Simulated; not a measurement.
Reactions of C3H6OSi (`O=C1CC[SiH2]1`).

Gas-phase electronic energies from the program, PBE0-D4/def2-TZVP geometries. CCSD(T)/CBS is the MP2 limit (def2-TZVPP, def2-QZVPP) plus CCSD(T) − MP2 in def2-TZVPP, frozen cores. This one scheme is used for every species, atoms too. No spin–orbit coupling; open shells (•) take unrestricted orbitals. Spin–orbit coupling would lower the free atoms: a little for C, O, Si. One conformer a species, not always the lowest.

(1) Order these by ΔE at CCSD(T)/CBS, lowest first. (An estimate is asked.)
A. `O=C1CC[SiH2]1` → `[SiH3]C1=CCO1`
B. `O=C1CC[SiH2]1` → 3 C• + 6 H• + O• + Si•
C. `O=C1CC[SiH2]1` → `C#C[SiH2]CO`
D. `O=C1CC[SiH2]1` → `CC1[SiH2]C1=O`
E. `O=C1CC[SiH2]1` → `C=C1[SiH2]C1O`
F. `O=C1CC[SiH2]1` → `C[SiH]1C=CO1`

Largest T1 diagnostic: 0.023, for `C=C1[SiH2]C1O`.

Answers

(1) F (-111.2 kJ/mol), C (+71.8 kJ/mol), D (+102.2 kJ/mol), A (+114.8 kJ/mol), E (+212.4 kJ/mol), B (+4336.1 kJ/mol).

Wall times of runs on species here: PBE0-D4/def2-TZVP vibrational analysis (2 runs), 2.2 to 2.9 min each. They ran on 4 threads of virtual AMD Turin. Shared hosts; development build.
